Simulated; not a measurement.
Reactions of `CC(N)N[SiH3]`.

Program: an electronic-structure code. Geometries: PBE0-D4/def2-TZVP. ΔE: electronic, gas phase. CCSD(T)/CBS adds triple-zeta CCSD(T) − MP2 to the extrapolated MP2 energy (def2 sets, frozen cores). This one scheme is used for every species. DFT in def2-TZVPP. Elements past krypton have def2 core potentials. For Sn outer-core shells are correlated without core-valence functions, which leaves a few kJ/mol of doubt a bond. Each species was taken in one conformer, which may not be the lowest.

```csv
reaction,ωB97X-V (kcal/mol),CCSD(T)/CBS(def2) (kcal/mol)
`CC(N)N[SiH3]` + `[SiH3][NH][AlH][Cl]` → `[SiH3][N]([SiH3])[AlH][Cl]` + `CC(N)N`,-1.9,-2.9
`CC(N)N[SiH3]` + H₂S → `CC(N)S` + `N[SiH3]`,0.4,-0.5
`CC(N)N[SiH3]` + H₂S → `NC(S)N[SiH3]` + CH₄,0.0,-0.1
`CC(N)N[SiH3]` + CH₃SH → `CSC(C)N` + `N[SiH3]`,-4.6,-5.8
`CC(N)N[SiH3]` → `CN(C)N[SiH3]`,32.6,34.8
`CC(N)N[SiH3]` + `C[SiH2]BO` → `C[SiH2]BO[SiH3]` + `CC(N)N`,-7.6,-8.3
`CC(N)N[SiH3]` + `O[SiH](F)[SiH3]` → `F[SiH]([SiH3])O[SiH3]` + `CC(N)N`,-13.4,-14.0
`CC(N)N[SiH3]` + `[CH3][SnH]([OH])[SH]` → `C[O][SnH]([CH3])[SH]` + `NCN[SiH3]`,16.6,17.6
`CC(N)N[SiH3]` + `CC(=N)Cl` → `C/C(Cl)=N\[SiH3]` + `CC(N)N`,3.6,3.3
`CC(N)N[SiH3]` + H₂ → `CCN[SiH3]` + NH₃,-15.9,-16.5
```

Largest T1 diagnostic: 0.013, for `C[SiH2]BO`.

Wall times of runs on species here: PBE0-D4/def2-TZVP vibrational analysis (19 runs), 0.15 s to 5 min each. They ran on 2 to 4 threads of various AMD EPYC, Arm Neoverse and Intel Xeon processors (where recorded), plus one NVIDIA H100 GPU for one of the runs. Some shared hosts and GPUs; development build.
